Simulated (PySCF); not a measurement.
**NMR data sheet: C8H12**

| Quantity | Value |
| --- | --- |
| Formula | C8H12 |
| SMILES | CC1=C[C@@H]2CC[C@H]1C2 |
| InChI | InChI=1S/C8H12/c1-6-4-7-2-3-8(6)5-7/h4,7-8H,2-3,5H2,1H3/t7-,8-/m0/s1 |
| Point group of the computed structure | C1 |
| Degrees of unsaturation | 3 |
| Carbon signals | 8 |
| Proton signals | 10 |

Numbering as in the mapped SMILES `[CH3:1][C:2]1=[CH:3][C@@H:4]2[CH2:5][CH2:6][C@H:7]1[CH2:8]2`. Each H is labelled by its parent atom. Ha(C5), Ha(C6) are cis to C2 on the ring; Ha(C8) is cis to C5 on the ring; Hb(C5), Hb(C6) are trans to C2 on the ring; Hb(C8) is trans to C5 on the ring.

How the numbers were obtained: GIAO CAM-B3LYP/pcSseg-1 shieldings, structure optimised with PBE0-D3(BJ)/def2-SVP, in PySCF 2.14.0 with density-fitted response routines (no relativistic terms, no solvent, rapidly exchanging positions averaged, a single conformation).

δ = σ(ref) − σ, references computed at the same level: ¹H, ¹³C against TMS.

| carbon | δC, type | δH (multiplicity) | HMBC from (2–3 bonds) | span of the C tensor (ppm) |
| --- | --- | --- | --- | --- |
| C1 | 16.7, CH3 | 1.78 (s) | H(C3), H(C7) | 32 |
| C2 | 159.6, C | – | H(C3), H(C4), H(C7), H(C1), Hb(C6), Hb(C8), Ha(C8), Ha(C6) | 246 |
| C3 | 141.2, CH | 5.80 (d) | H(C4), H(C7), H(C1), Hb(C5), Hb(C8), Ha(C5), Ha(C8) | 210 |
| C4 | 44.8, CH | 2.46 (m) | H(C3), H(C7), Hb(C5), Hb(C6), Hb(C8), Ha(C5), Ha(C8), Ha(C6) | 16 |
| C5 | 29.8, CH2 | Ha(C5) 1.00 (m); Hb(C5) 1.60 (m) | H(C3), H(C4), H(C7), Hb(C6), Hb(C8), Ha(C8), Ha(C6) | 31 |
| C6 | 26.8, CH2 | Ha(C6) 0.88 (m); Hb(C6) 1.50 (m) | H(C4), H(C7), Hb(C5), Hb(C8), Ha(C5), Ha(C8) | 28 |
| C7 | 48.9, CH | 2.24 (m) | H(C3), H(C4), H(C1), Hb(C5), Hb(C6), Hb(C8), Ha(C5), Ha(C8), Ha(C6) | 17 |
| C8 | 51.5, CH2 | Hb(C8) 1.25 (m); Ha(C8) 0.93 (m) | H(C3), H(C4), H(C7), Hb(C5), Hb(C6), Ha(C5), Ha(C6) | 45 |

Carbon types of the structure: 1 × C, 3 × CH, 3 × CH2, 1 × CH3, which accounts for all hydrogens. δC 159.6: fully substituted alkene carbon; an sp2 carbon of a C=C bond. δC 141.2: alkene CH; the olefinic region. δC 51.5, 29.8, 26.8: sp3 CH2 in a ring; a saturated carbon with 2 carbon neighbours and no heteroatom attached. δH 2.46, 2.24: hydrogen on an allylic sp3 CH; allylic position. δH 1.78: hydrogen on an allylic methyl carbon; allylic position.

Shifts are as computed, not scaled to solution data. Of 1211 compounds with measured shifts, 218 miss one by over three times the rms of a fit or turn the order of signals round; such compounds aren't used in these exercises. No couplings were computed; multiplicities are counted from neighbouring protons, with m where these are inequivalent, close in shift, in a saturated or five-membered ring or joined by F or P, and br s for small geminal =CH2 splittings.

Time and hardware: the CAM-B3LYP/pcSseg-1 NMR shielding run behind this (20 atoms in its input) took 55 s on one thread (processor not recorded).
